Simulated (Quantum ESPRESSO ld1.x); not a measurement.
U2+, configuration [Rn] 5f(up 2.5, down 1.5) (fractional occupations, a model configuration). All-electron calculation, scalar-relativistic Kohn-Sham, LDA (Slater exchange, Perdew-Wang correlation), spin-polarised, spherical densities, point nucleus. Program: ld1.x of Quantum ESPRESSO 7.5.

Normalised radial functions P(r) = r R(r), r in bohr:

r	6s down
0.001315	0.0779
0.001768	0.0918
0.002377	0.1060
0.003196	0.1189
0.004297	0.1276
0.005777	0.1279
0.007706	0.1150
0.01036	0.0819
0.01393	0.0244
0.01873	-0.0548
0.02518	-0.1390
0.03385	-0.1914
0.04515	-0.1640
0.0607	-0.0264
0.08161	0.1723
0.1097	0.2719
0.1475	0.1086
0.1983	-0.2377
0.2645	-0.3694
0.3557	-0.0135
0.4782	0.4831
0.6429	0.4196
0.8643	-0.2806
1.153	-0.8967
1.55	-0.9348
2.084	-0.5533
2.802	-0.1966
3.767	-0.0391
5.064	-0.0038

6s down: eigenvalue -58.162 eV, 5 radial nodes at r = 0.0154, 0.0632, 0.163, 0.358, 0.779 bohr, <r> = 1.48 bohr, 90 % of the charge inside 2.11 bohr.

Time and hardware: the run behind this took 1.2 s of wall time on one thread (processor not recorded).
